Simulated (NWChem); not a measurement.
System: bifluoride (HF2 anion); SMILES of its parts F.[F-]

NWChem input:

```
start job
memory heap 200 mb stack 900 mb global 1100 mb
charge -1
geometry units angstroms
  F      0.050850    -0.021900    -1.139500
  H      0.000731    -0.000584     0.000682
  F     -0.050850     0.021900     1.139500
end
basis spherical
  * library 6-31g*
end
dft
  xc b3lyp
  iterations 150
end
driver
  maxiter 150
end
task dft optimize
```

Output (shortened):

```
             Northwest Computational Chemistry Package (NWChem) 7.3.0
             --------------------------------------------------------

 ORDER OF PRIMARY AXIS IS BEING SET TO 4
 D4H symmetry detected

 AUTOZ failed to generate good internal coordinates.
 Cartesian coordinates will be used in optimizations.

                             Geometry "geometry" -> ""
                             -------------------------

 Output coordinates in angstroms (scale by  1.889725989 to convert to a.u.)

  No.       Tag          Charge          X              Y              Z
 ---- ---------------- ---------- -------------- -------------- --------------
    1 F                    9.0000     0.00000000     0.00000000    -1.14084424
    2 H                    1.0000     0.00000000     0.00000000     0.00000000
    3 F                    9.0000     0.00000000     0.00000000     1.14084424

 Effective nuclear repulsion energy (a.u.)      27.1350531042

      Symmetry information
      --------------------

 Group name             D4h
 Group number             28
 Group order              16
 No. of unique centers     2

                           NWChem Geometry Optimization
                           ----------------------------

 maximum gradient threshold         (gmax) =   0.000450
 rms gradient threshold             (grms) =   0.000300
 maximum cartesian step threshold   (xmax) =   0.001800
 rms cartesian step threshold       (xrms) =   0.001200
 fixed trust radius                (trust) =   0.300000
 source of zmatrix                         =

          -------------------
          Energy Minimization
          -------------------

 Using diagonal initial Hessian

          --------
          Step   0

                                 NWChem DFT Module
                                 -----------------

 Summary of "ao basis" -> "ao basis" (spherical)
 ------------------------------------------------------------------------------
       Tag                 Description            Shells   Functions and Types
 ---------------- ------------------------------  ------  ---------------------
 F                           6-31g*                  6       14   3s2p1d
 H                           6-31g*                  2        2   2s

      Symmetry analysis of basis
      --------------------------

        a1g         8
        a1u         0
        a2g         0
        a2u         6
        b1g         1
        b1u         1
        b2g         1
        b2u         1
        eg          6
        eu          6

            General Information
            -------------------
          SCF calculation type: DFT
          Wavefunction type:  closed shell.
          No. of atoms     :     3
          No. of electrons :    20
           Alpha electrons :    10
            Beta electrons :    10
          Charge           :    -1
          Spin multiplicity:     1
          Use of symmetry is: on ; symmetry adaption is: on
          Maximum number of iterations: 150
          AO basis - number of functions:    30
                     number of shells:    14
          Convergence on energy requested:  1.00D-06
          Convergence on density requested:  1.00D-05
          Convergence on gradient requested:  5.00D-04

              XC Information
              --------------
                         B3LYP Method XC Potential
                     Hartree-Fock (Exact) Exchange  0.200
                        Slater Exchange Functional  0.800 local
                    Becke 1988 Exchange Functional  0.720 non-local
              Lee-Yang-Parr Correlation Functional  0.810
                  VWN I RPA Correlation Functional  0.190 local

             Grid Information
             ----------------
          Grid used for XC integration:  medium
          Radial quadrature: Mura-Knowles
          Angular quadrature: Lebedev.
          Tag              B.-S. Rad. Rad. Pts. Rad. Cut. Ang. Pts.
          ---              ---------- --------- --------- ---------
          F                   0.50       49           6.0       434
          H                   0.35       45           5.0       434
          Grid pruning is: on
          Number of quadrature shells:    94
          Spatial weights used:  Erf1

      Superposition of Atomic Density Guess
      -------------------------------------

 Sum of atomic energies:        -199.24289658

 Renormalizing density from      19.00 to     20

      Non-variational initial energy
      ------------------------------

 Total energy =    -204.947861
 1-e energy   =    -350.499036
 2-e energy   =     118.416122
 HOMO         =      -0.057805
 LUMO         =       0.680630

      Symmetry analysis of molecular orbitals - initial
      -------------------------------------------------

[...]

      ----------------------
      Optimization converged
      ----------------------

  Step       Energy      Delta E   Gmax     Grms     Xrms     Xmax
  ---- ---------------- -------- -------- -------- -------- --------
@    3    -200.28048848 -1.7D-08  0.00000  0.00000  0.00008  0.00016
                                     ok       ok       ok       ok

                         Geometry "geometry" -> "geometry"
                         ---------------------------------

 Output coordinates in angstroms (scale by  1.889725989 to convert to a.u.)

  No.       Tag          Charge          X              Y              Z
 ---- ---------------- ---------- -------------- -------------- --------------
    1 F                    9.0000     0.00000000     0.00000000    -1.15697559
    2 H                    1.0000     0.00000000     0.00000000     0.00000000
    3 F                    9.0000     0.00000000     0.00000000     1.15697559

 Effective nuclear repulsion energy (a.u.)      26.7567174325

      Symmetry information
      --------------------

 Group name             D4h
 Group number             28
 Group order              16
 No. of unique centers     2
```

Level: B3LYP/6-31G* (spherical d). Sets without diffuse functions describe the anion's extra electron poorly.
